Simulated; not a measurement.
Results of a calculation; reference values are marked as such.
Correlation energies from several functionals, in hartree. Species: He+ 1s1; Pb4+ [Xe] 4f14 5d10; P4+ [Ne] 3s1; Re2+ [Xe] 4f14 5d5. Code: a radial shooting solver on a logarithmic mesh with Libxc functionals. Model: non-relativistic Kohn-Sham, LDA (Slater exchange, Perdew-Wang correlation), spin-polarised, spherical densities, point nucleus. Every spin shell is full or empty, so the densities are truly spherical. Functionals are evaluated on that one density, not self-consistently.

functional         He+     Pb4+       P4+     Re2+
PW92         -0.029195  -8.3676  -0.93605  -7.5881
PZ           -0.029318  -8.3748  -0.93317  -7.5875
Chachiyo     -0.028974  -8.2794  -0.92057  -7.5001
LYP                  0  -4.3245  -0.46529  -3.9384
PW91        -0.0072093  -5.2861  -0.45472  -4.7628
AM05         -0.025502  -7.8950  -0.84512  -7.1465
TPSS                 0  -4.9234  -0.40809  -4.4283
SCAN                 0  -4.9297  -0.40555  -4.4761
Tao-Mo               0  -4.8185  -0.36897  -4.3301

Run times: 4 timed runs behind this took 0.1 to 0.41 s of wall time each, on one thread (processor not recorded).
